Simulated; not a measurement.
Results of a calculation; reference values are marked as such.
Bh2+, configuration [Rn] 5f14 6d4 7s1. Level of theory: Dirac Kohn-Sham, OLYP, spin-unpolarised, spherical densities, point nucleus; open shells are shared between the two j in proportion to 2j + 1 (a radial shooting solver on a logarithmic mesh with Libxc functionals).

Radial electron density D(r) = 4 pi r^2 rho(r):

r (bohr),D(r) (e/bohr)
0.00119,68.60
0.001397,80.07
0.001626,92.07
0.001893,105.0
0.002221,119.4
0.002586,133.4
0.003034,147.8
0.003532,160.5
0.004112,171.5
0.004826,180.3
0.005618,185.0
0.00654,185.9
0.007675,182.5
0.008935,175.9
0.01049,167.4
0.01221,160.3
0.01421,157.0
0.01668,160.2
0.01941,170.6
0.02278,187.0
0.02652,203.2
0.03088,213.5
0.03623,212.9
0.04218,201.3
0.04911,185.7
0.05763,176.7
0.06709,183.2
0.07873,201.9
0.09165,215.6
0.1067,209.7
0.1252,182.1
0.1458,154.6
0.1697,146.7
0.1991,158.9
0.2318,166.2
0.272,147.2
0.3167,109.9
0.3687,77.81
0.4327,64.82
0.5037,64.97
0.5911,62.77
0.6881,53.47
0.8011,41.27
0.9401,30.08
1.094,21.99
1.274,15.65
1.495,10.40
1.741,6.747
2.043,4.156
2.378,2.545
2.768,1.459
3.249,0.7179
3.782,0.3149
4.403,0.1150
5.167,0.03025
6.015,0.006026
7.058,0.0007245

D(r) has 5 maxima, at r = 0.00623, 0.0332, 0.0954, 0.226, 0.520 bohr, and minima at 0.0144, 0.0586, 0.166, 0.458 bohr, inside which lie 2.20, 10.67, 30.41, 63.83 electrons.

The run behind this took 0.2 s of wall time on one thread (processor not recorded).
